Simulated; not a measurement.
All-electron atom: the potassium ion K4+ in [Ne] 3s2 3p3 (the NIST ground configuration).

Method: non-relativistic Kohn-Sham, TPSS, spin-unpolarised, spherical densities, point nucleus; meta-GGA in the generalised Kohn-Sham scheme; computed with a radial shooting solver on a logarithmic mesh with Libxc functionals.

Energy parts (hartree):
| part | energy |
|---|---|
| total | -594.55390 |
| kinetic | 594.01602 |
| electron-nucleus | -1377.40501 |
| Hartree | 220.44675 |
| exchange-correlation | -31.61167 |

Orbitals (lengths in bohr, moments of r in powers of bohr; r(90%) holds 90 % of the orbital's charge):
| orbital | occ. | eigenvalue (hartree) | <r^2> | r(90%) | <r^4> |
|---|---|---|---|---|---|
| 1s | 2 | -131.6073 | 0.008913 | 0.145 | 0.0002040 |
| 2s | 2 | -15.28973 | 0.1785 | 0.604 | 0.05659 |
| 2p | 6 | -12.65920 | 0.1516 | 0.577 | 0.04795 |
| 3s | 2 | -3.29225 | 1.575 | 1.73 | 3.828 |
| 3p | 3 | -2.62869 | 1.790 | 1.87 | 5.168 |
| 3d | 0 | -1.65000 | 2.304 | 2.21 | 9.789 |
| 4s | 0 | -1.18874 | 8.304 | 3.87 | 97.30 |

The highest occupied level is 3p at -71.530 eV. For comparison, the ionisation energy in NIST's Atomic Spectra Database is 82.7 eV (semi-empirical). In exact Kohn-Sham theory the highest level is minus the ionisation energy, but local and semilocal functionals leave it too shallow, through self-interaction and a potential that decays too fast; potentials with the right tail come closer. Virial ratio -V/T = 2.00091. The density falls to 0.001 e/bohr^3 at r = 2.72 bohr. Summed over all electrons, <r^2> = 9.804 bohr^2, which gives a Langevin (diamagnetic) susceptibility term of -7.76 x 10^-6 cm^3/mol. The electron density at the nucleus is 4553 e/bohr^3.

Run on one thread of a shared host, so times are rough (Arm Neoverse V2): 0.06 s of CPU time, 0.06 s wall, 11 iterations on 2476 mesh points.

Beside tabulated values, note that spin-unpolarised runs miss the spin-polarisation part of the exchange energy of open shells.
